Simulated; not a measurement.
The numbers below are computed, except where a source is named.
Neutral gadolinium, configuration [Xe] 4f7 5d1 6s2. Code: a radial shooting solver on a logarithmic mesh with Libxc functionals. Model: scalar-relativistic Kohn-Sham, PBE, spin-unpolarised, spherical densities, point nucleus.

Local quantities along the radius. ELF = 1/(1 + alpha^2) is the electron localisation function; alpha = (tau - tau_W)/tau_unif compares the Pauli kinetic energy density with that of the uniform gas; s = |grad rho|/(2 (3 pi^2)^(1/3) rho^(4/3)) is the reduced gradient. tau is taken from the large components.

r (bohr)    ELF    alpha       s
0.00145   0.999  0.02491  0.7102
0.001981  0.999  0.02695  0.6338
0.002685  0.999  0.03045  0.5852
0.003668  0.999  0.03661  0.5575
0.004971  0.998  0.04713  0.5504
0.006791  0.996  0.06724  0.5631
0.009277  0.988   0.1086  0.5975
0.01257   0.962   0.2000  0.6516
0.01718   0.842   0.4336  0.7123
0.02328   0.529   0.9444  0.7030
0.0318    0.327    1.436  0.5002
0.0431    0.474    1.053  0.2949
0.05888   0.718   0.6260  0.3227
0.08044   0.683   0.6811  0.4597
0.109     0.380    1.276  0.4486
0.1489    0.462    1.079  0.2210
0.2019    0.736   0.5989  0.3321
0.2758    0.524   0.9525  0.5992
0.3737    0.246    1.750  0.2875
0.5106    0.694   0.6647  0.2454
0.6975    0.614   0.7928  0.5345
0.9453    0.311    1.489  0.6015
1.291     0.512   0.9758  0.5179
1.75      0.566   0.8757  0.8212
2.391     0.200    1.997   1.132
3.241     0.229    1.836  0.9023
4.427     0.651   0.7324   1.251
6.048     0.596   0.8237   2.526
8.197     0.131    2.580   6.039
11.2      0.002    22.25   20.23

On this mesh the ELF has minima near r = 0.032, 0.13, 0.37, 0.95, 2.8 bohr, which separate the shells, and maxima near 0.069 (0.74), 0.20 (0.74), 0.59 (0.72), 1.5 (0.61), 5.2 (0.69).

Cost: the run behind this took 0.18 s on one thread (processor not recorded).
